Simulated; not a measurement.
All-electron atom: Re XIV in [Kr] 4d10 4f13.5 5s2 5f0.5 (fractional occupations, a model configuration).

All-electron calculation, Dirac Kohn-Sham, BLYP, spin-unpolarised, spherical densities, point nucleus; open shells fill j = l - 1/2 first. Program: a radial shooting solver on a logarithmic mesh with Libxc functionals.

Energy parts (eV):
total: -453387.32
kinetic: 513019.88
electron-nucleus: -1118723.44
Hartree: 161161.83
exchange-correlation: -8845.58

Orbitals (lengths in bohr, moments of r in powers of bohr; r(max) is where P^2 peaks):
[
 {"orbital": "1s1/2", "occ.": "2", "eigenvalue (eV)": "-71830.47", "<1/r>": "88.82", "r(max)": "0.01123"},
 {"orbital": "2s1/2", "occ.": "2", "eigenvalue (eV)": "-12655.51", "<1/r>": "21.65", "r(max)": "0.06470"},
 {"orbital": "2p1/2", "occ.": "2", "eigenvalue (eV)": "-12120.56", "<1/r>": "21.61", "r(max)": "0.04801"},
 {"orbital": "2p3/2", "occ.": "4", "eigenvalue (eV)": "-10679.69", "<1/r>": "18.05", "r(max)": "0.05495"},
 {"orbital": "3s1/2", "occ.": "2", "eigenvalue (eV)": "-3120.913", "<1/r>": "7.949", "r(max)": "0.1822"},
 {"orbital": "3p1/2", "occ.": "2", "eigenvalue (eV)": "-2882.298", "<1/r>": "7.863", "r(max)": "0.1704"},
 {"orbital": "3p3/2", "occ.": "4", "eigenvalue (eV)": "-2569.165", "<1/r>": "6.940", "r(max)": "0.1847"},
 {"orbital": "3d3/2", "occ.": "4", "eigenvalue (eV)": "-2168.911", "<1/r>": "6.835", "r(max)": "0.1444"},
 {"orbital": "3d5/2", "occ.": "6", "eigenvalue (eV)": "-2100.885", "<1/r>": "6.619", "r(max)": "0.1483"},
 {"orbital": "4s1/2", "occ.": "2", "eigenvalue (eV)": "-845.9513", "<1/r>": "3.351", "r(max)": "0.4126"},
 {"orbital": "4p1/2", "occ.": "2", "eigenvalue (eV)": "-746.2622", "<1/r>": "3.242", "r(max)": "0.4119"},
 {"orbital": "4p3/2", "occ.": "4", "eigenvalue (eV)": "-672.7459", "<1/r>": "2.923", "r(max)": "0.4416"},
 {"orbital": "4d3/2", "occ.": "4", "eigenvalue (eV)": "-508.8936", "<1/r>": "2.719", "r(max)": "0.4369"},
 {"orbital": "4d5/2", "occ.": "6", "eigenvalue (eV)": "-495.1852", "<1/r>": "2.644", "r(max)": "0.4462"},
 {"orbital": "5s1/2", "occ.": "2", "eigenvalue (eV)": "-309.9474", "<1/r>": "1.451", "r(max)": "0.8970"},
 {"orbital": "4f5/2", "occ.": "6", "eigenvalue (eV)": "-287.0577", "<1/r>": "2.268", "r(max)": "0.4095"},
 {"orbital": "4f7/2", "occ.": "7.5", "eigenvalue (eV)": "-284.3277", "<1/r>": "2.241", "r(max)": "0.4140"},
 {"orbital": "5f5/2", "occ.": "0.5", "eigenvalue (eV)": "-143.3810", "<1/r>": "0.8923", "r(max)": "1.395"},
 {"orbital": "5f7/2", "occ.": "0", "eigenvalue (eV)": "-142.8459", "<1/r>": "0.8885", "r(max)": "1.404"}
]

The highest occupied level is 5f5/2 at -143.38 eV. The density falls to 0.001 e/bohr^3 at r = 2.41 bohr.

Timing: the run behind this took 0.16 s of wall time on one thread (processor not recorded).
